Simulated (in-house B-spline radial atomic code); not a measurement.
The outermost shell (largest non-relativistic mean radius) with and without relativity; Dirac values are averaged over j. Computed with a radial B-spline atomic code at the basis-set limit: non-relativistic Hartree-Fock and Dirac-Hartree-Fock, averages of the configuration (point nuclei without relativity, finite nuclei with it).

```
ion           configuration  outermost shell  radius non-relativistic (bohr)  radius Dirac (bohr)  radius change (%)  level non-relativistic (eV)  level Dirac (eV)  spin-orbit splitting (eV)
Tl+      [Xe] 4f14 5d10 6s2               6s                          2.8097                2.472             -12.02                      -15.942           -18.763                          -
Pb+  [Xe] 4f14 5d10 6s2 6p1               6p                          3.1439               3.0383            -3.3584                      -13.209           -13.402                      1.758
Bi+  [Xe] 4f14 5d10 6s2 6p2               6p                          2.9073               2.8111            -3.3081                      -14.879           -15.128                     2.3384
Po+  [Xe] 4f14 5d10 6s2 6p3               6p                          2.7169               2.6278            -3.2804                      -16.544           -16.853                     2.9778
At+  [Xe] 4f14 5d10 6s2 6p4                ?                               ?                    ?                  ?                            ?                 ?                          ?
Rn+  [Xe] 4f14 5d10 6s2 6p5                ?                               ?                    ?                  ?                            ?                 ?                          ?
Fr+  [Xe] 4f14 5d10 6s2 6p6                ?                               ?                    ?                  ?                            ?                 ?                          ?
Ra+                [Rn] 7s1               7s                          4.9891               4.5165            -9.4733                       -8.565           -9.4937                          -
Ac+                [Rn] 7s2               7s                           4.521               4.1095            -9.1009                       -9.679           -10.698                          -
Th+            [Rn] 6d1 7s2               7s                          4.3245               3.8783            -10.317                      -10.187           -11.531                          -
Pa+            [Rn] 5f2 7s2               7s                          4.3992               3.9416            -10.401                       -9.950           -11.175                          -
 U+            [Rn] 5f3 7s2               7s                          4.3474               3.8741            -10.886                      -10.069           -11.374                          -
Np+        [Rn] 5f4 6d1 7s1               7s                          4.5001               3.8993             -13.35                       -9.569           -11.254                          -
```

Task: Fill in the row of At+.

Result: outermost shell: 6p; radius non-relativistic (bohr): 2.5585; radius Dirac (bohr): 2.4749; radius change (%): -3.2704; level non-relativistic (eV): -18.215; level Dirac (eV): -18.592; spin-orbit splitting (eV): 3.6792.

Task: Fill in the row of Rn+.

Result: outermost shell: 6p; radius non-relativistic (bohr): 2.4235; radius Dirac (bohr): 2.3442; radius change (%): -3.2744; level non-relativistic (eV): -19.903; level Dirac (eV): -20.354; spin-orbit splitting (eV): 4.4458.

Task: Fill in the row of Fr+.

Result: outermost shell: 6p; radius non-relativistic (bohr): 2.3072; radius Dirac (bohr): 2.2313; radius change (%): -3.287; level non-relativistic (eV): -21.613; level Dirac (eV): -22.146; spin-orbit splitting (eV): 5.2819.

Task: Which member changes most?

Result: Neptunium (Np+): its 7s shell contracts by 13.3 %.

Cost: 26 timed runs behind this took 0.1 to 2.7 s of wall time each (median 0.98 s), on one thread (processor not recorded).
